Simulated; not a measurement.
Species: Tb2+. Configuration: [Xe] 4f8.5 5d0.5 (fractional occupations, a model configuration).

Calculated with a radial shooting solver on a logarithmic mesh with Libxc functionals: scalar-relativistic Kohn-Sham, OLYP, spin-polarised, spherical densities, finite nucleus; open shells are filled with parallel spins first (spin-orbit coupling, left out, can overturn this in heavy ions); Fermi nuclear charge, rms radius 5.06 fm.

Energy parts (Ry):
| part | energy |
|---|---|
| total | -23423.6617 |
| kinetic | 25206.4208 |
| electron-nucleus | -57162.6867 |
| Hartree | 9052.9192 |
| exchange-correlation | -520.3150 |

Orbitals (lengths in bohr, moments of r in powers of bohr; <r^-3> diverges for s and p1/2):
orbital,occ.,eigenvalue (Ry),<r^2>,<r^-3>
1s up,1,-3811.898,0.0006318,-
1s down,1,-3811.898,0.0006318,-
2s up,1,-633.3423,0.009889,-
2s down,1,-633.3363,0.009888,-
2p up,3,-563.0495,0.007986,12100
2p down,3,-563.0452,0.007986,12100
3s up,1,-141.5739,0.06550,-
3s down,1,-141.4031,0.06539,-
3p up,3,-119.8896,0.06572,2555
3p down,3,-119.7188,0.06559,2561
3d up,5,-91.63566,0.05507,343.8
3d down,5,-91.50490,0.05492,344.6
4s up,1,-29.19079,0.3304,-
4s down,1,-28.81808,0.3305,-
4p up,3,-22.04329,0.3735,572.8
4p down,3,-21.67391,0.3736,571.4
4d up,5,-12.23511,0.4489,64.50
4d down,5,-11.86599,0.4502,64.24
5s up,1,-4.74218,1.919,-
5s down,1,-4.53493,1.974,-
5p up,3,-3.02176,2.639,77.76
5p down,3,-2.86607,2.752,72.94
4f up,7,-1.59791,0.9350,8.749
4f down,1.5,-1.26414,1.077,8.353
6s down,0,-1.10478,13.48,-
6s up,0,-1.10352,13.37,-
5d up,0.5,-1.07634,6.805,3.839
5d down,0,-1.02400,7.637,3.207
6p down,0,-0.80528,19.01,9.210
6p up,0,-0.80371,19.92,8.704

The highest occupied level is 5d up at -14.644 eV. The configuration is held as typed, so some empty levels lie below it. The spin density at the nucleus is 1.50 e/bohr^3 (1s 0.01, 2s -1.11, 3s -16.90, 4s 4.37, 5s 15.13). The density falls to 0.001 e/bohr^3 at r = 3.55 bohr. Summed over all electrons, <r^2> = 40.17 bohr^2, which gives a Langevin (diamagnetic) susceptibility term of -31.8 x 10^-6 cm^3/mol. The electron density at the nucleus is 7.203e+05 e/bohr^3 (large components only).

Run time: the calculation behind this needed 0.47 s on one thread (processor not recorded).
